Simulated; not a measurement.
# Two structures, one formula

The two ends of one reaction step of C2H10Si2, singlet (PBE0-D4/def2-TZVP).

A:

| atom | x (Å) | y (Å) | z (Å) |
| --- | --- | --- | --- |
| Si1 | -0.0964 | 1.1740 | 1.4804 |
| C2 | 0.2899 | -1.9509 | -0.7147 |
| C3 | 1.4755 | -1.4016 | -0.5017 |
| H4 | 1.3618 | 1.4068 | 1.2992 |
| H5 | -0.2923 | -0.1596 | 2.1068 |
| H6 | -0.6165 | 2.2065 | 2.4194 |
| Si7 | -1.2200 | 1.3260 | -0.5731 |
| H8 | -0.2274 | -2.5068 | 0.0600 |
| H9 | -0.2117 | -1.8691 | -1.6730 |
| H10 | 1.9923 | -0.8445 | -1.2759 |
| H11 | 1.9791 | -1.4872 | 0.4553 |
| H12 | -0.2740 | 1.2354 | -1.7159 |
| H13 | -2.2286 | 0.2400 | -0.7014 |
| H14 | -1.9317 | 2.6310 | -0.6653 |

B:

Si1  (-0.571, 0.221, 1.056)
C2  (0.171, -1.332, 0.293)
C3  (1.459, -1.079, -0.483)
H4  (1.297, -0.393, -1.319)
H5  (0.398, 0.827, 2.015)
H6  (-1.809, -0.116, 1.817)
Si7  (-1.108, 1.819, -0.570)
H8  (0.347, -2.049, 1.102)
H9  (-0.585, -1.787, -0.356)
H10  (1.868, -2.005, -0.894)
H11  (2.229, -0.636, 0.155)
H12  (0.107, 2.272, -1.302)
H13  (-2.056, 1.247, -1.567)
H14  (-1.746, 3.012, 0.051)
(Å)

Computed with an electronic-structure code (basis: def2-TZVPP); correlated methods freeze the cores. B3LYP uses VWN-RPA correlation.

Question: Which structure is lower at CCSD(T), and by how much? (An estimate is asked for; the value comes from the calculation.)

Answer: Computed: B, by 126.5 kJ/mol (electronic energy, against the other). By their contacts, A is a complex of Si₂H₆ ([SiH3][SiH3]) + C₂H₄ (C=C) and B is C₂H₁₀Si₂ (CC[SiH2][SiH3]).

All methods give the same order:

| method | E(B) − E(A) (kJ/mol) |
| --- | --- |
| SPW92 | -163.0 |
| PBE-D4 | -136.0 |
| BLYP-D4 | -111.2 |
| r2SCAN-D4 | -137.4 |
| B97M-V | -131.3 |
| PBE0-D4 | -145.6 |
| B3LYP-D4 | -121.3 |
| r2SCAN0-D4 | -144.7 |
| BHLYP-D4 | -129.4 |
| CAM-B3LYP-D4 | -129.3 |
| wB97X-V | -138.4 |
| wB97M-V | -131.7 |
| B2PLYP | -125.1 |
| PBE-QIDH | -150.2 |
| RPA on PBE | -120.4 |
| HF | -110.4 |
| MP2 | -138.3 |
| CCSD | -127.0 |
| CCSD(T) | -126.5 |

T1 diagnostic: at most 0.012.

Labels in which every atom is bracketed show which atoms are joined, not bond orders.

For scale, one of the runs: CCSD(T)/def2-TZVPP, 286 basis functions, launched by `dft run in.yaml --threads 8 --pin off --events-out ev --progress --plain --max-ram 19148MiB`. Hardware: 8 CPU threads of an Intel Xeon Platinum 8488C, shared host. Wall time 45 s; peak host memory 8.1 GiB.
